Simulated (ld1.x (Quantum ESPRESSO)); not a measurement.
# Building the TM potential for iron (Fe) (PBE, scalar-relativistic).

* Element: Fe (Z = 26)
* Generator: ld1.x (Quantum ESPRESSO) 7.5
* Type: norm-conserving Troullier–Martins (Kleinman–Bylander form)
* Functional: PBE
* Relativity: scalar-relativistic
* Frozen core: [Ar]
* Valence charge: 8
* Reference configuration: 3d6 4s2 4p0
* Partial waves: 4s (bound): rc 1.85 bohr; 4p (bound, empty): rc 2.65 bohr; 3d (bound): rc 1.05 bohr
* Local potential: all-electron potential smoothed inside 1.25 bohr (lloc = -1)
* Core correction: none

All-electron outer shells of the reference configuration (PBE, scalar-relativistic, ld1.x):

```csv
shell,level (eV),outermost node (bohr),outermost maximum (bohr)
3s,-94.02,0.33,0.70
3p,-60.04,0.30,0.72
3d,-7.50,–,0.71
4s,-5.29,1.00,2.41
4p,-1.33,1.10,3.33
```

Calculated quality:

```
Cutoffs needed           : 180 Ry and 260 Ry (the cutoffs (Ry, on a coarse ladder) from which the occupation-weighted sum of valence levels, in a spherical-Bessel basis at the reference potential, stays within 10 and 1 mRy of its value at 400 Ry)
Ghost test               : ghost state, extra bound levels that the all-electron valence spectrum of the same l lacks: s at -67.9 eV; a true bound ghost makes a file unfit for plane-wave use (spherical-Bessel basis up to 400 Ry, 20 bohr box)
Largest excitation error : -291 meV (all-electron minus pseudo) for 3d4 4s0 4p0, out of 7 test configurations
```

Generation and tests took about 4 s on one core of a shared server CPU.
